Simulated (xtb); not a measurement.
xtb input (GFN2-xTB):

```bash
xtb mol.xyz --gfn 2 --sp --chrg 0 --uhf 1
```
mol.xyz:
```
3

C     -0.05316392    -0.04635286    -0.58158914
O     -0.06242287     0.00239196     0.58918395
H      0.81836650     0.25898153    -1.22393672
```

Output:

```
           -------------------------------------------------
          |                Calculation Setup                |
           -------------------------------------------------

           -------------------------------------------------
          |                 G F N 2 - x T B                 |
           -------------------------------------------------

        Reference                      10.1021/acs.jctc.8b01176
      * Hamiltonian:
        H0-scaling (s, p, d)           1.850000    2.230000    2.230000
        zeta-weighting                 0.500000
      * Dispersion:
        s8                             2.700000
        a1                             0.520000
        a2                             5.000000
        s9                             5.000000
      * Repulsion:
        kExp                           1.500000    1.000000
        rExp                           1.000000
      * Coulomb:
        alpha                          2.000000
        third order                    shell-resolved
        anisotropic                    true
        a3                             3.000000
        a5                             4.000000
        cn-shift                       1.200000
        cn-exp                         4.000000
        max-rad                        5.000000

          ...................................................
          :                      SETUP                      :
          :.................................................:
          :  # basis functions                   9          :
          :  # atomic orbitals                   9          :
          :  # shells                            5          :
          :  # electrons                        11          :
          :  max. iterations                   250          :
          :  Hamiltonian                  GFN2-xTB          :
          :  restarted?                      false          :
          :  GBSA solvation                  false          :
          :  PC potential                    false          :
          :  electronic temp.          300.0000000     K    :
          :  accuracy                    1.0000000          :
          :  -> integral cutoff          0.2500000E+02      :
          :  -> integral neglect         0.1000000E-07      :
          :  -> SCF convergence          0.1000000E-05 Eh   :
          :  -> wf. convergence          0.1000000E-03 e    :
          :  Broyden damping             0.4000000          :
          :  net charge                          0          :
          :  unpaired electrons                  1          :
          ...................................................

 iter      E             dE          RMSdq      gap      omega  full diag
   1     -6.6544880 -0.665449E+01  0.680E+00    1.66       0.0  T
   2     -6.6561245 -0.163653E-02  0.397E+00    1.57       1.0  T
   3     -6.6556435  0.480974E-03  0.833E-01    1.52       1.0  T
   4     -6.6564080 -0.764466E-03  0.205E-01    1.51       1.0  T
   5     -6.6564435 -0.355053E-04  0.111E-01    1.53       1.0  T
   6     -6.6564542 -0.107144E-04  0.693E-02    1.53       1.0  T
   7     -6.6564689 -0.147151E-04  0.262E-03    1.53      22.1  T
   8     -6.6564689 -0.125267E-08  0.104E-03    1.53      55.4  T
   9     -6.6564689 -0.131282E-10  0.167E-04    1.53     346.1  T
  10     -6.6564689 -0.181126E-10  0.124E-04    1.53     464.8  T

   *** convergence criteria satisfied after 10 iterations ***

         #    Occupation            Energy/Eh            Energy/eV
      -------------------------------------------------------------
         1        2.0000           -0.7540003             -20.5174
         2        2.0000           -0.6310327             -17.1713
         3        2.0000           -0.5824203             -15.8485
         4        2.0000           -0.5724915             -15.5783
         5        2.0000           -0.5179187             -14.0933
         6        1.0000           -0.3357376              -9.1359 (HOMO)
         7                         -0.2796116              -7.6086 (LUMO)
         8                          0.1236002               3.3633
         9                          0.6530747              17.7711
      -------------------------------------------------------------
                  HL-Gap            0.0561260 Eh            1.5273 eV
             Fermi-level           -0.3672514 Eh           -9.9934 eV

 SCC (total)                   0 d,  0 h,  0 min,  0.002 sec
 SCC setup                      ...        0 min,  0.000 sec (  4.225%)
 Dispersion                     ...        0 min,  0.000 sec (  1.481%)
 classical contributions        ...        0 min,  0.000 sec (  0.664%)
 integral evaluation            ...        0 min,  0.000 sec (  9.605%)
 iterations                     ...        0 min,  0.001 sec ( 62.908%)
 molecular gradient             ...        0 min,  0.000 sec ( 14.463%)
 printout                       ...        0 min,  0.000 sec (  5.959%)

         :::::::::::::::::::::::::::::::::::::::::::::::::::::
         ::                     SUMMARY                     ::
         :::::::::::::::::::::::::::::::::::::::::::::::::::::
         :: total energy              -6.594631440619 Eh    ::
         :: gradient norm              0.027297597537 Eh/a0 ::
         :: HOMO-LUMO gap              1.527267056599 eV    ::
         ::.................................................::
         :: SCC energy                -6.656468931833 Eh    ::
         :: -> isotropic ES            0.008551223120 Eh    ::
         :: -> anisotropic ES          0.000342101940 Eh    ::
         :: -> anisotropic XC          0.002947991325 Eh    ::
         :: -> dispersion             -0.000444422037 Eh    ::
         :: repulsion energy           0.061837491213 Eh    ::
         :: add. restraining           0.000000000000 Eh    ::
         :: total charge               0.000000000000 e     ::
         :::::::::::::::::::::::::::::::::::::::::::::::::::::

           -------------------------------------------------
          |                Property Printout                |
           -------------------------------------------------

    * Orbital Energies and Occupations

         #    Occupation            Energy/Eh            Energy/eV
      -------------------------------------------------------------
         1        2.0000           -0.7540003             -20.5174
         2        2.0000           -0.6310327             -17.1713
         3        2.0000           -0.5824203             -15.8485
         4        2.0000           -0.5724915             -15.5783
         5        2.0000           -0.5179187             -14.0933
         6        1.0000           -0.3357376              -9.1359 (HOMO)
         7                         -0.2796116              -7.6086 (LUMO)
         8                          0.1236002               3.3633
         9                          0.6530747              17.7711
      -------------------------------------------------------------
                  HL-Gap            0.0561260 Eh            1.5273 eV
             Fermi-level           -0.3672514 Eh           -9.9934 eV

     #   Z          covCN         q      C6AA      α(0)
     1   6 C        1.774     0.105    28.623     8.649
     2   8 O        0.856    -0.181    17.760     5.650
     3   1 H        0.919     0.076     2.022     2.224

 Mol. C6AA /au·bohr⁶  :        119.699558
 Mol. C8AA /au·bohr⁸  :       2749.606560
 Mol. α(0) /au        :         16.523159

Wiberg/Mayer (AO) data.
largest (>0.10) Wiberg bond orders for each atom

 ---------------------------------------------------------------------------
     #   Z sym  total        # sym  WBO       # sym  WBO       # sym  WBO
Note: The following floating-point exceptions are signalling: IEEE_DENORMAL
normal termination of xtb
 ---------------------------------------------------------------------------
     1   6 C    3.235 --     2 O    2.298     3 H    0.937
     2   8 O    2.344 --     1 C    2.298
     3   1 H    0.984 --     1 C    0.937
 ---------------------------------------------------------------------------

Topologies differ in total number of bonds
Writing topology from bond orders to xtbtopo.mol

molecular dipole:
                 x           y           z       tot (Debye)
 q only:        0.128       0.027      -0.493
   full:        0.335       0.106      -0.513       1.581
molecular quadrupole (traceless):
                xx          xy          yy          xz          yz          zz
 q only:        0.016       0.088      -0.226      -0.354      -0.115       0.209
  q+dip:        0.536       0.326      -0.329      -1.052      -0.393      -0.207
   full:        0.415      -0.096       0.510      -0.864      -0.398      -0.925

           -------------------------------------------------
          | TOTAL ENERGY               -6.594631440619 Eh   |
          | GRADIENT NORM               0.027297597537 Eh/α |
          | HOMO-LUMO GAP               1.527267056599 eV   |
           -------------------------------------------------

------------------------------------------------------------------------
------------------------------------------------------------------------
 total:
 SCF:
```
